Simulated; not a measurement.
PBE against PBE0 for F2H2O2Si2, multiplicity 1. Each level is taken at its own relaxed geometries (where no basis is named, def2-TZVP; DFT functionals carry a dispersion term only where D3 is named).

The structure compared is the lowest at PBE0 among those that both levels reach and that pass the checks made (modes over 15 cm⁻¹, clear bonding, no singlet with degenerate open orbitals and, where defined, T1 under 0.022 for singlets or 0.03 for open shells and <S²> within 0.1 of the pure value). Its geometry at PBE0:

```xyz
8

O      0.5596     0.6943     0.7682
O     -1.9850    -0.4855     0.7296
F     -1.5729     1.5390    -0.7097
Si     1.2617    -0.1787    -0.4943
Si    -0.8241     0.3015    -0.0789
F      2.2063     0.6870    -1.4323
H     -1.7281    -1.2254     1.2828
H      2.0825    -1.3322    -0.0652
```
Charge 0, spin multiplicity 1.

```
quantity                                                                PBE   PBE0  PBE − PBE0
--------------------------------------------------------------------  -----  -----  ----------
O[Si@@H]1O[Si]1(F)F (C1) above O[Si@@]1(F)O[Si@@H]1F (C1) (kcal/mol)    0.6    0.6        +0.1
O=[Si](F)[Si@H](O)F (C1) above O[Si@@]1(F)O[Si@@H]1F (C1) (kcal/mol)   19.8   23.5        -3.7
mean F–Si bond (Å)                                                    1.603  1.583      +0.020
mean O–H bond (Å)                                                     0.971  0.959      +0.012
shortest O–Si bond (Å)                                                1.639  1.619      +0.020
longest O–Si bond (Å)                                                 1.711  1.688      +0.023
mean Si–H bond (Å)                                                    1.491  1.479      +0.012
mean Si–Si bond (Å)                                                   2.199  2.180      +0.019
highest mode (cm⁻¹)                                                    3758   3922        -164
harmonic zero-point energy (kcal/mol)                                 20.75  21.71       -0.96
```

Energy differences are electronic, without zero-point terms. The ab initio and DFT runs are restricted. Only some starts were tried; other isomers or loose complexes may lie lower. Modes are matched by rank, not by symmetry. 

PBE0 is itself an approximate functional, so these are differences between two approximations. Differences are taken before rounding.
Bonds are judged by distance (1.2 times the sum of covalent radii, 1.32 for bridging hydrogen, 1.5 where pieces are held stiffly; atoms across a flat four-ring of two O, N, S or halogen bridges, and doubly bridged s-block atoms, are not joined).
